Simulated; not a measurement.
The structure below was handed to an optimiser as a first guess. H6O3Si3 (intended: SMILES O1[SiH2]O[SiH2]O[SiH2]1), positions of Si1 and O4 exchanged.

```xyz
12

Si    -0.9223     0.5695    -1.1234
O      0.2480     0.3640     1.4977
Si    -0.8692     1.2034     0.4825
O      1.5390    -0.1554     0.4821
Si    -0.6170    -1.1210    -0.9938
O      1.0284    -1.4238    -0.5708
H      2.6335    -0.6547     1.3267
H      2.0605     0.9699    -0.3120
H     -0.4870     2.6218     0.4212
H     -2.2113     1.1136     1.0764
H     -0.8948    -1.7525    -2.2918
H     -1.5080    -1.7349     0.0053
```
Charge 0, spin multiplicity 1.

Problem. Where does a relaxation with PBE0/def2-TZVP, restricted take it?

Solution. After 76 energy evaluations the energy has fallen by 2345.6 kJ/mol and it rearranges. Against the start: No longer counted as bonds: Si1–Si5 (1.72 → 2.78 Å), Si3–H10 (1.47 → 2.73 Å). Newly counted as bonds: Si1–H10 (2.61 → 1.53 Å), Si1–H11 (2.60 → 1.65 Å), O2–Si5 (3.03 → 1.62 Å), Si3–O4 (2.77 → 1.64 Å), O4–H8 (1.47 → 0.96 Å), O6–H7 (2.60 → 0.96 Å). The end point (C1): minimum.

Final geometry:
```xyz
12

Si    -1.0696     0.7638    -1.6237
O      0.3122    -0.1323     1.0789
Si     0.2332     1.3515     0.2698
O      1.7550     1.8451    -0.1100
Si    -0.4594    -1.2512     0.1885
O      0.4317    -2.5938    -0.0403
H      1.3669    -2.5003    -0.2330
H      2.2793     2.2539     0.5809
H     -0.3578     2.3292     1.2256
H     -2.1855     0.4485    -0.6251
H     -0.5470    -0.7887    -1.3897
H     -1.7591    -1.7258     0.6782
```

Another start of this set ends 376.8 kJ/mol lower at this level (the intended structure, SMILES O1[SiH2]O[SiH2]O[SiH2]1; D3h). Bonds are judged by distance (1.2 times the sum of covalent radii, 1.32 for bridging hydrogen, 1.5 where pieces are held stiffly; atoms across a flat four-ring of two O, N, S or halogen bridges, and doubly bridged s-block atoms, are not joined).
